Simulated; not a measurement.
AlH5O (SMILES O.[AlH3]) moved off its minimum; all values from the program, cores frozen in correlated methods.
(charge 0, multiplicity 1)
```xyz
7

Al    -0.7375     0.3618    -0.0486
H     -1.2236     0.7011     1.3249
H     -0.1180     1.5209    -0.9409
H     -1.3136    -0.9043    -0.8648
O      1.1289    -0.5415     0.2254
H      1.8543     0.0200    -0.1852
H      1.1755    -1.4462     0.0379
```

Forces at wB97M-V/def2-TZVPP (eV/Å):

```tsv
atom	Fx	Fy	Fz
Al1	0.692	-0.678	-1.498
H2	-0.427	0.218	1.208
H3	-0.004	0.106	-0.001
H4	-0.042	0.198	0.218
O5	0.626	3.622	0.168
H6	-1.342	-1.583	0.637
H7	0.497	-1.884	-0.733
```

Task: Give the forces (eV/Å), the total energy and the dipole at CCSD(T)/cc-pV(T+d)Z.

Result: 
```tsv
atom	Fx	Fy	Fz
Al1	0.782	-0.730	-1.544
H2	-0.468	0.246	1.323
H3	0.011	0.178	-0.047
H4	-0.092	0.141	0.177
O5	0.529	3.704	0.277
H6	-1.323	-1.652	0.604
H7	0.561	-1.887	-0.789
```
Energy -320.1245 hartree, dipole 4.27 D.
